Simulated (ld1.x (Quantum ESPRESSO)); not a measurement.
Pseudopotential generation for lutetium: TM, PBE, fully relativistic.

ld1.x (Quantum ESPRESSO) 7.5 was run on this input:

```
&input
   title='Lu', zed=71., rel=2, dft='PBE', iswitch=3,
   config='[Xe] 4f14 5d0 6s0 6p0', rel_dist='average',
   nld=7, rlderiv=1.85, eminld=-8.0, emaxld=5.0, deld=0.04
 /
 &inputp
   pseudotype=2, tm=.true., lloc=-2, rcloc=1.35,
   nlcc=.true.,
   file_pseudopw='Lu.UPF', file_wfcaegen='ae.wfc', file_wfcncgen='nc.wfc', file_beta='beta', file_chi='chi'
 /
4
5S  1  0   2.00   0.00  1.30  1.30  0.0
5P  2  1   6.00   0.00  1.60  1.60  0.0
5D  3  2   0.00   0.00  1.70  1.70  0.0
4F  4  3  14.00   0.00  0.70  0.70  0.0
 &test
   configts(1)='4f14 5s2 5p6 5d0 6s0 6p0'
 /
```

Command:

```bash
ld1.x < Lu.in > Lu.out
```

The program printed (shortened: banner, matrices, multipoles, cross overlaps and the repeated all-electron block are left out):

```
[... start of the log left out ...]
     Wfc 5P LC norm =  0.99972140 SC norm =  0.00027780 missing  0.00000080

     Wfc 5P LC norm =  0.99975953 SC norm =  0.00023557 missing  0.00000491

     Wfc 5D LC norm =  0.99988719 SC norm =  0.00011235 missing  0.00000046

     Wfc 5D LC norm =  0.99989234 SC norm =  0.00009258 missing  0.00001509

     Wfc 4F LC norm =  0.99922142 SC norm =  0.00077857 missing  0.00000000

     Wfc 4F LC norm =  0.99924156 SC norm =  0.00075735 missing  0.00000109

      Wfc   5S  rcut= 1.300  Using Troullier-Martins method

      Wfc   5P  rcut= 1.588  Using Troullier-Martins method

      Wfc   5P  rcut= 1.588  Using Troullier-Martins method

      Wfc   5D  rcut= 1.711  Using Troullier-Martins method

      Wfc   5D  rcut= 1.711  Using Troullier-Martins method

      Wfc   4F  rcut= 0.696  Using Troullier-Martins method

      Wfc   4F  rcut= 0.696  Using Troullier-Martins method

     ------------------- End of pseudopotential generation -------------------

     Computing logarithmic derivative in   1.85631

 %%%%%%%%%%%%%%%%%%%%%%%%%%%%%%%%%%%%%%%%%%%%%%%%%%%%%%%%%%%%%%%%%%%%%%%%%%%%%%
     Error in routine run_pseudo (1):
     Errors in PS-KS equation
 %%%%%%%%%%%%%%%%%%%%%%%%%%%%%%%%%%%%%%%%%%%%%%%%%%%%%%%%%%%%%%%%%%%%%%%%%%%%%%

     stopping ...
```

The run stopped because the pseudo-atom solver did not find the valence states with the expected number of nodes, which is the usual sign of a ghost state.

The run took about 2.1 s on one core of a shared server CPU.
